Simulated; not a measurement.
The gradient vanishes at this geometry of [AlH3]+.

```xyz
4

Al    -0.0578     0.3084    -0.0559
H      0.5496    -0.8457     0.9920
H     -0.3382     1.8051    -0.3264
H     -0.1536    -1.2677    -0.6097
```
Charge +1, spin multiplicity 2.

### Question
A frequency calculation with r2SCAN/def2-TZVP, unrestricted follows. What does it show?

### Answer
Minimum. Modes (cm⁻¹): 365, 496, 678, 1239, 1628, 2093. No other multiplicity that converged ends lower. At this point <S²> = 0.76.
